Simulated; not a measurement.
Reactions of CH$_{4}$ClNSi (`C=N[SiH2]Cl`).

Calculated with an electronic-structure code (gas phase, PBE0-D4/def2-TZVP geometries, no zero-point term in ΔE). CCSD(T)/CBS is the MP2 limit (def2-TZVPP, def2-QZVPP) plus CCSD(T) − MP2 in def2-TZVPP, frozen cores. This one scheme is used for every species. DFT in def2-TZVPP. B3LYP here is the variant with VWN-RPA as its local correlation; programs differ in this. Each species was taken in one conformer, which may not be the lowest.

```json
{"reaction": "`C=N[SiH2]Cl` → `C=N` + `[SiH]Cl`", "B3LYP-D4 (kJ/mol)": "241"}
{"reaction": "`C=N[SiH2]Cl` + CH₃NH₂ → `C=N[SiH2]NC` + HCl", "B3LYP-D4 (kJ/mol)": "50"}
{"reaction": "`C=N[SiH2]Cl` + `CC=N` → `C/C=N\\[SiH2]Cl` + `C=N`", "B3LYP-D4 (kJ/mol)": "0"}
{"reaction": "`C=N[SiH2]Cl` + NH₃ → `C=N[SiH2]N` + HCl", "B3LYP-D4 (kJ/mol)": "54"}
```

Q: Give the CCSD(T)/CBS values in the same order. (An estimate is asked.)

A: Computed: 246, 50, 4, 54 kJ/mol.

Largest T1 diagnostic: 0.013, for `[SiH]Cl`.

Wall times of runs on species here: MP2/def2-QZVPP single point (6 runs), 4.9 to 23 s each. They ran on 2 to 4 threads of various Arm Neoverse and Intel Xeon processors (where recorded). Some shared hosts; development build.
